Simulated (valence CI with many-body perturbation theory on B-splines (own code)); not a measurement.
## No31+ in brief

Level of theory: configuration interaction combined with many-body perturbation theory (CI+MBPT): three valence electrons over a frozen Dirac-Fock core [Xe] 4f14, radial functions for each j: 7 s, 7 p, 8 d, 6 f, 4 g, 1 h, with the one-electron correlation potential Σ1, the two-electron term Σ2, the three-electron term Σ3, Breit, model QED; selected CI, second order for the rest, scaled by the run's own slope (own B-spline code, finite nucleus).

The last digits are not significant, and no measured levels were compared; by estimate large intervals hold to a few tenths of a per cent, small ones and those within an open d or f shell to about a per cent. Only levels of the ground parity were solved; by the run's estimate the other parity begins above the list, which can be wrong where configurations are misplaced.

Levels are named by their leading jj configuration (3d3/2^4 stands for four electrons in 3d with j = 3/2), which in mixed levels can hold well under half, so a name can repeat and another be missing.

Rates and lifetimes use the calculated energies. Strong lines usually hold to 10 to 20 %, long lifetimes can be off by a factor of two.

Q: What is the ground level?

A: (5d3/2^3) J=3/2, composition 43 % 5d³ ⁴F + 40 % 5d³ ²D + 12 % 5d³ ²P, g = 0.735.

Q: How well does LS coupling describe the low levels?

A: Among the lowest 19 levels the leading LS term, summed over configurations, holds 57 % on average. For single configurations the figures are 57 % in LS and 99 % in jj coupling. Terms mix most in the J = 3/2 level at 171010 cm⁻¹, where the leading one holds 38 %.

Q: What is the ionisation energy?

A: 971.59 eV; NIST lists 969 ± 4 eV (theoretical).

Cost: the calculation behind this took 70 s on one thread of AMD EPYC 7R43 (Zen 3). The host was shared, so the time is rough.
